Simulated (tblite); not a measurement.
C6H5FO.
Cartesian coordinates in Å at the GFN2-xTB level; atoms count from 1:
```
atom  x, y, z in Å
C1    -0.763   -0.166    1.627
C2    -1.355   -1.112    0.615
O3    -2.230   -1.904    0.879
C4    -0.801   -1.019   -0.750
C5     0.150   -0.183   -1.105
C6     1.059    0.611   -1.454
C7     2.008    1.443   -1.810
F8     2.569    2.301   -0.947
H9    -1.239   -0.315    2.592
H10    0.307   -0.343    1.714
H11   -0.907    0.862    1.300
H12   -1.228   -1.697   -1.477
H13    2.425    1.524   -2.804
```

All values are computed: GFN2-xTB (tblite) harmonic vibrations without scaling, gas phase. The method is semi-empirical: single wavenumbers can be off by several per cent or more. One conformer, not necessarily the lowest.

Harmonic wavenumbers (cm⁻¹): 45.0, 63.8, 103.3, 154.1, 189.6, 208.4, 314.6, 435.5, 466.8, 506.0, 538.9, 552.6, 702.3, 813.6, 833.1, 944.9, 991.4, 1001.5, 1108.1, 1189.1, 1200.4, 1281.8, 1370.7, 1450.0, 1454.4, 1700.1, 1725.6, 2171.5, 3026.8, 3034.0, 3054.8, 3056.1, 3058.4.

A = 6091, B = 824.9, C = 729.8 MHz; mass 112.032 u (most abundant isotopes); point group Cs, symmetry number 1.

Problem. Zero-point energy?

Solution. Half the sum of the wavenumbers: 19374 cm⁻¹ = 55.39 kcal/mol.

Problem. Entropy at 400 K, 1 bar (ideal gas, RRHO, classical rotation)?

Solution. Translation 41.54, rotation 29.74, vibration 33.45: S = 104.7 cal/(mol K).

Problem. And Cp and H(400 K) − H(0)?

Solution. Cp = 37.97 cal/(mol K), of which vibrations give 30.02 (their classical limit is 33 R = 65.6); H(400 K) − H(0) = 9.79 kcal/mol without the zero-point energy, 6.61 from vibrations.

Problem. How do the functions run with temperature in this model?

Solution. 
```
 T (K)  S (cal/(mol K))  Cp (cal/(mol K))  H − H(0) (kcal/mol)  G − H(0) (kcal/mol)  ln q(vib)
   150             76.5              21.5                 2.26                -9.22       2.97
   250             89.2              28.6                 4.77               -17.53       5.29
298.15             94.5              31.8                 6.23               -21.95       6.35
   600            122.0              47.2                18.37               -54.83      12.50
   900            143.0              56.0                33.96               -94.70      17.84
```

q(vib) and H(0) count from the zero-point level.

Problem. Blend soft modes into free rotors: weight 1/[1 + (100 cm⁻¹/ν̃)⁴] for the oscillator and the rest for a rotor with moment μB/(μ + B), μ = h/(8π²ν), B = 10⁻⁴⁴ kg m². What vibrational entropy results?

Solution. 30.22 cal/(mol K) in place of 33.45, which changes −T·S at 400 K by +1.29 kcal/mol.

Problem. What must be added to the electronic energy to get the Gibbs energy at 400 K and 1 bar?

Solution. ZPE + [H(400 K) − H(0)] − T·S = 55.39 + 9.79 − 41.89 = 23.29 kcal/mol.

Hindered rotation and anharmonicity are outside this model. Other conformers, if any are populated, would add a mixing term that is left out.

The GFN2-xTB harmonic vibrations run behind this (13 atoms in its input) needed 0.36 s on one thread of Arm Neoverse V1. The host was shared with other jobs.
